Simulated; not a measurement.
The numbers below are computed, except where a source is named.
Mean orbital radii <r> (bohr) of neutral astatine, [Hg] 6p5, at several levels of relativity; Dirac values are averaged over j with weights 2j + 1. Spin-unpolarised spherical Kohn-Sham, PBE, point nucleus unless stated (finite: rms radius 5.5391 fm), a radial shooting solver on a logarithmic mesh with Libxc functionals. A level marked "c x" has the speed of light scaled by that factor and shares open shells by 2j + 1; other Dirac levels either fill j = l - 1/2 first or share by 2j + 1.

| shell | non-rel. | scalar-rel., finite nucleus | Dirac, low j first | Dirac, c x 0.75 | change of magnitude, last against first (%) |
|---|---|---|---|---|---|
| 3s | 0.1874 | 0.1659 | 0.1652 | 0.1434 | -23.47 |
| 3p | 0.1781 | 0.1685 | 0.1672 | 0.1575 | -11.59 |
| 3d | 0.1549 | 0.1528 | 0.1528 | 0.1517 | -2.11 |
| 4s | 0.4065 | 0.3633 | 0.3630 | 0.3203 | -21.21 |
| 4p | 0.4080 | 0.3884 | 0.3866 | 0.3677 | -9.89 |
| 4d | 0.4093 | 0.4064 | 0.4066 | 0.4061 | -0.77 |
| 4f | 0.4095 | 0.4177 | 0.4183 | 0.4281 | +4.55 |
| 5s | 0.8805 | 0.7888 | 0.7893 | 0.6985 | -20.67 |
| 5p | 0.9340 | 0.8950 | 0.8921 | 0.8551 | -8.44 |
| 5d | 1.106 | 1.123 | 1.126 | 1.153 | +4.22 |
| 6s | 2.209 | 1.954 | 1.961 | 1.699 | -23.12 |
| 6p | 2.688 | 2.635 | 2.640 | 2.594 | -3.49 |

Timing: 4 timed runs behind this needed 0.16 to 0.27 s of wall time each, on one thread (processor not recorded).
